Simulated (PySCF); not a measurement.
Ionisation energy of Am(84+) by level of theory

Am(84+) [Ne] 3s1 (2S) → Am(85+) [Ne] (1S), as a difference of total energies. Calculation: PySCF 2.14, in an even-tempered Gaussian basis (16 s from 32 bohr⁻², ratio 2.5; 13 p from 41 bohr⁻², ratio 2.5; 4 d from 150 bohr⁻², ratio 2.7; 4 f from 220 bohr⁻², ratio 2.7); scalar relativity by spin-free X2C-1e. Correlated levels: outer shells: 1s2 frozen; virtual orbitals above 40 to 60 times the deepest correlated orbital energy dropped. The calculations carry no spin-orbit coupling.

| method | ionisation energy (eV) |
| --- | --- |
| UHF | 13207.9 |
| LDA | 13212.2 |
| PBE | 13221.5 |
| r2SCAN | 13206.9 |
| M06-L | 13202.0 |
| MP2 (outer shells) | 13208.8 |
| SCS-MP2 (outer shells) | 13208.7 |

Question: Estimate what PBE0 gives.

Answer: 13218.2 eV, closest to PBE among the rows shown.

Question: Estimate what PW91 gives.

Answer: 13222.5 eV, closest to PBE among the rows shown.

Breit and QED terms and the two-electron picture change are absent.

For comparison: 13190 ± 200 eV (theoretical estimate listed by NIST; NIST Atomic Spectra Database, ionization energies).
